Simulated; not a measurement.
Reaction (cleavage of the Si–Si bond): `BN(C)[SiH2][SiH3]` + `[OH][Ge][F]` → `[F][Ge][O][SiH3]` + `BN(C)[SiH3]`

Computed with an electronic-structure code on PBE0-D4/def2-TZVP structures; ΔE is electronic, products minus reactants. CCSD(T)/CBS is the MP2 limit (def2-TZVPP, def2-QZVPP) plus CCSD(T) − MP2 in def2-TZVPP, frozen cores. DFT in def2-TZVPP. For Ge outer-core shells are correlated without core-valence functions, which leaves a few kJ/mol of doubt a bond. Scalar relativity is left out up to krypton. One conformer a species, not always the lowest.

```
             level  ΔE (kcal/mol)
           PBE0-D4          -18.2
              PBE0          -18.7
         CAM-B3LYP          -24.7
CCSD(T)/def2-TZVPP          -22.9
```

Question: What does CCSD(T)/CBS give? (Estimate.)

Answer: Computed: -22.8 kcal/mol. The listed levels differ from it by 4.6, 4.1, -1.9, -0.1 kcal/mol.

Largest T1 diagnostic among the species: 0.015.

From PBE to PBE0 (25 % exact exchange), in def2-TZVPP and without D4, ΔE moves by −2.0 kcal/mol. Leaving LDA and LC-ωPBE aside and taking each functional with its dispersion term where it has one, the values, not all of them listed here, spread over 9.4 kcal/mol, from BHLYP-D4 to PBE-D4. LDA lies +0.8 kcal/mol from PBE without D4.

CCSD(T)/CBS has its own doubt, a few kJ/mol and more with outer-core shells, so smaller differences from it don't rank the levels.

Wall times of runs on species here (4 to 15 atoms): PBE-D4/def2-TZVPP single point (4 runs), 0.65 to 4.5 s each; PBE0-D4/def2-TZVPP single point (4 runs), 0.65 to 4.9 s each; PBE0-D4/def2-TZVP relaxation (4 runs), 7 to 52 s each; CCSD(T)/def2-TZVPP single point (4 runs), 5 s to 18 min each. They ran on 2 to 4 threads of Arm Neoverse V1 (where recorded). Some hosts were shared with other jobs. The program was a development build.
